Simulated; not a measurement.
Reactions of CH$_{6}$NP, SMILES `CNP`.

Program: an electronic-structure code. Geometries: PBE0-D4/def2-TZVP. ΔE: electronic, gas phase. CBS: MP2 limit from def2 TZ/QZ plus the TZ coupled-cluster correction, frozen cores. This one scheme is used for every species, atoms too. Functionals use def2-TZVPP. Open shells (•) are unrestricted, without spin–orbit coupling. Spin–orbit coupling would lower the free atoms: a little for C. Each species was taken in one conformer, which may not be the lowest.

| reaction | ωB97M-V (kJ/mol) | r2SCAN-D4 (kJ/mol) | MP2/CBS(def2) (kJ/mol) | CCSD/CBS(def2) (kJ/mol) | CCSD(T)/CBS(def2) (kJ/mol) |
| --- | --- | --- | --- | --- | --- |
| `CNP` + `N[SiH2]F` → `F[SiH2]NP` + CH₃NH₂ | 1 | 1 | 1 | -1 | -1 |
| `CNP` + H₂S → `PS` + CH₃NH₂ | -24 | -31 | -28 | -26 | -27 |
| `CNP` → PH₃ + `C=N` | 103 | 105 | 113 | 99 | 98 |
| `CNP` → C• + 6 H• + N• + P• | 2978 | 2935 | 2944 | 2908 | 2947 |
| `CNP` + `C[SiH](C)O[SiH3]` → `C[SiH](C)OP` + `CN[SiH3]` | 47 | 48 | 50 | 50 | 49 |
| `CNP` + `CCN[SiH3]` → `CCN([SiH3])P` + CH₃NH₂ | -10 | -9 | -15 | -10 | -13 |
| `CNP` + CH₃SH → `CSP` + CH₃NH₂ | -29 | -37 | -36 | -31 | -33 |
| `CNP` + silanol → `[SiH3]OP` + CH₃NH₂ | -9 | -8 | -7 | -11 | -10 |
| `CNP` + `N=C=O` → `O=C=NP` + CH₃NH₂ | -10 | -11 | -12 | -12 | -11 |

Largest T1 diagnostic: 0.018, for `N=C=O`.

Wall-clock times of runs on species here (3 to 15 atoms): PBE0-D4/def2-TZVPP single point (19 runs), 0.25 to 15 s each on 2 to 4 threads, plus one NVIDIA H100 GPU for 2 of the runs; PBE0-D4/def2-TZVP vibrational analysis (16 runs), 2.9 s to 5 min each on 2 to 4 threads. They ran on various AMD EPYC, Arm Neoverse and Intel Xeon processors (where recorded). Some hosts and some GPUs were shared, and the program was a development build.
